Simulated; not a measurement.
Reaction (formal exchange of groups at the Se–C bond): `C[Se][SiH3]` + `CSBCl` → `[SiH3][Se]BCl` + `CSC`

Gas-phase electronic energies from the program, PBE0-D4/def2-TZVP geometries. CCSD(T)/CBS adds triple-zeta CCSD(T) − MP2 to the extrapolated MP2 energy (def2 sets, frozen cores). For Se outer-core shells are correlated without core-valence functions, which leaves a few kJ/mol of doubt a bond. Scalar relativity is left out up to krypton. Each species was taken in one conformer, which may not be the lowest.

```csv
level,ΔE (kcal/mol)
SCS-MP2/def2-QZVPP,2.7
MP2/CBS(def2),2.2
```

**Question.** What does CCSD(T)/CBS give? (Best estimate.)

**Answer.** The calculation gave: +2.6 kcal/mol. The listed levels differ from it by 0.1, -0.4 kcal/mol.

Largest T1 diagnostic among the species: 0.013.

CCSD(T)/CBS has its own doubt, a few kJ/mol and more with outer-core shells, so smaller differences from it don't rank the levels.

Wall times of runs on species here: PBE0-D4/def2-TZVP vibrational analysis (3 runs), 67 s to 4 min each. They ran on 2 threads (processor not recorded). Development build of the program.
